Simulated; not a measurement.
Results of a calculation; reference values are marked as such.
All-electron atom: Po44+ in [Kr] 4d4.

Level of theory: scalar-relativistic Kohn-Sham, r2SCAN, spin-polarised, spherical densities, finite nucleus; open shells are filled with parallel spins first (spin-orbit coupling, left out, can overturn this in heavy ions); meta-GGA in the generalised Kohn-Sham scheme; Fermi nuclear charge, rms radius 5.5628 fm (a radial shooting solver on a logarithmic mesh with Libxc functionals).

Energy parts (eV):
part                       energy
total                  -568911.56
kinetic                 651907.03
electron-nucleus      -1334888.07
Hartree                 122739.78
exchange-correlation     -8670.29

Orbitals (lengths in bohr, moments of r in powers of bohr; r(max) is where P^2 peaks):
orbital  occ.  eigenvalue (eV)      <r^2>      <r>    r(max)
1s up       1        -95418.38  0.0003357  0.01554  0.009479
1s down     1        -95418.37  0.0003357  0.01554  0.009479
2s up       1        -18974.69   0.005070  0.06535   0.05523
2s down     1        -18966.69   0.005068  0.06534   0.05522
2p up       3        -16495.89   0.004355  0.05965   0.04622
2p down     3        -16489.39   0.004353  0.05964   0.04621
3s up       1        -6147.700    0.03188   0.1670    0.1550
3s down     1        -6145.770    0.03185   0.1669    0.1550
3p up       3        -5436.052    0.03301   0.1688    0.1554
3p down     3        -5433.416    0.03296   0.1687    0.1554
3d up       5        -4747.457    0.02715   0.1527    0.1266
3d down     5        -4741.746    0.02714   0.1527    0.1267
4s up       1        -2775.035     0.1298   0.3398    0.3329
4s down     1        -2756.877     0.1300   0.3401    0.3328
4p up       3        -2514.049     0.1408   0.3529    0.3461
4p down     3        -2496.202     0.1412   0.3534    0.3462
4d up       4        -2239.528     0.1412   0.3516    0.3407
4d down     0        -2221.461     0.1415   0.3519    0.3407
5s up       0        -1549.959     0.3842   0.5863    0.6012
5s down     0        -1536.660     0.3858   0.5872    0.6004
5p up       0        -1432.742     0.4214   0.6130    0.6305
5p down     0        -1419.125     0.4243   0.6147    0.6315

The highest occupied level is 4d up at -2239.5 eV. Summed over all electrons, <r^2> = 2.241 bohr^2, which gives a Langevin (diamagnetic) susceptibility term of -1.77 x 10^-6 cm^3/mol.

The run behind this took 0.17 s (wall time) on one thread (processor not recorded).
